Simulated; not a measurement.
Values are calculated unless marked as measured or tabulated.
Q: Isoelectronic series with 91 electrons, all held in the configuration [Rn] 5f2 6d1 7s2, which need not be the ground one along the series. Code: a radial shooting solver on a logarithmic mesh with Libxc functionals. Model: Dirac Kohn-Sham, PBE, spin-unpolarised, spherical densities, point nucleus; open shells fill j = l - 1/2 first. Total energies (hartree) and orbital eigenvalues (hartree) (* marks an orbital that is empty in some or all of the ions):

ion    E (hartree)    6d5/2*     5f5/2     6d3/2     7s1/2
Pa     -27302.0455  -0.07701  -0.08725  -0.09361  -0.15083
Np2+   -28878.3557  -0.68197  -1.04493  -0.71875  -0.66640
Pu3+   -29689.4744  -1.07183  -1.64822  -1.11964  -0.99159
Am4+   -30516.2356  -1.50813  -2.31727  -1.56778  -1.35440
Cm5+   -31358.9184  -1.98689  -3.04645  -2.05921  -1.75231
Bk6+   -32217.8235  -2.50548  -3.83202  -2.59137  -2.18369
Cf7+   -33093.2727  -3.06199  -4.67131  -3.16239  -2.64739
Es8+   -33985.6104  -3.65501  -5.56230  -3.77089  -3.14260
Fm9+   -34895.2047  -4.28341  -6.50341  -4.41578  -3.66874
Md10+  -35822.4493  -4.94630  -7.49336  -5.09622  -4.22537

Estimate the row of U+.

A: E (hartree) -28082.6224; 6d5/2* -0.34539; 5f5/2 -0.51718; 6d3/2 -0.37182; 7s1/2 -0.38309.

Timing: 11 timed runs behind this took 0.3 to 0.34 s of wall time each (median 0.32 s), on one thread (processor not recorded).
